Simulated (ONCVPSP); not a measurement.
Building the ONCV potential for xenon (Xe) (PBEsol, scalar-relativistic).

The input file (ONCVPSP 4.0.1):

```
# ATOM AND REFERENCE CONFIGURATION
# atsym  z   nc   nv     iexc    psfile
  Xe 54.00    7    4  -116133      upf
#
#   n    l    f
    1    0    2.00
    2    0    2.00
    2    1    6.00
    3    0    2.00
    3    1    6.00
    3    2   10.00
    4    0    2.00
    4    1    6.00
    4    2   10.00
    5    0    2.00
    5    1    5.50
#
# PSEUDOPOTENTIAL AND OPTIMIZATION
# lmax
    2
#
#   l,   rc,      ep,       ncon, nbas, qcut
    0    1.30    0.00    5    9    5.10
    1    1.35    0.00    5    8   10.10
    2    0.80    0.00    4    7   10.70
#
# LOCAL POTENTIAL
# lloc, lpopt,  rc(5),   dvloc0
    4    5    0.80    0.00
#
# VANDERBILT-KLEINMAN-BYLANDER PROJECTORs
# l, nproj, debl
    0    2    1.30
    1    2    1.60
    2    2    1.50
#
# MODEL CORE CHARGE
# icmod, fcfact, rcfact
    0    0.00    0.00
#
# LOG DERIVATIVE ANALYSIS
# epsh1, epsh2, depsh
   -7.00    5.00    0.04
#
# OUTPUT GRID
# rlmax, drl
    6.00    0.01
#
# TEST CONFIGURATIONS
# ncnf
    4
# nvcnf
#   n    l    f
    4
    4    1    6.00
    4    2   10.00
    5    0    2.00
    5    1    6.00
#
    4
    4    1    6.00
    4    2   10.00
    5    0    2.00
    5    1    5.00
#
    4
    4    1    6.00
    4    2   10.00
    5    0    2.00
    5    1    4.00
#
    4
    4    1    6.00
    4    2    9.00
    5    0    2.00
    5    1    6.00
#
```

Command:

```bash
oncvpsp.x < Xe.dat > Xe.out
```

The program printed (shortened: citation, most of the input echo, consistency checks and plot data are left out):

```
ONCVPSP  (Optimized Norm-Conservinng Vanderbilt PSeudopotential)
scalar-relativistic version 4.0.1

#   n    l    f        energy (Ha)
    1    0    2.00    -1.2627642E+03
    2    0    2.00    -1.9668639E+02
    2    1    6.00    -1.7652825E+02
    3    0    2.00    -4.0364350E+01
    3    1    6.00    -3.3855052E+01
    3    2   10.00    -2.4196818E+01
    4    0    2.00    -7.4248835E+00
    4    1    6.00    -5.3628557E+00
    4    2   10.00    -2.3581029E+00
    5    0    2.00    -8.9399671E-01
    5    1    5.50    -4.5992432E-01

Reference configufation results
  iterations    25
  all-electron total energy (Ha)   -7.44406497D+03

Begin loop to  construct optimized pseudo wave functions
and semi-local pseudopoentials for all angular momenta

   Wellstate for l =  0  n =  6
     eigenvalue =   0.4060
     asymptotic potential =   0.9060
     half-point radius =  3.6176

Calculating optimized projector #   1

 for l=   0

    Fraction of norm inside rc  0.168243
    Optimizing pswf for qcut=   5.10 a_B^-1,  ecut=  13.01 Ha

optimize: ERROR ps0norm > uunorm, code will stop
```

The run stopped because the continuity conditions at rc already need more norm inside rc than the all-electron wave has, so norm conservation cannot be met.

The run took about 0.44 s on one core of a shared server CPU.
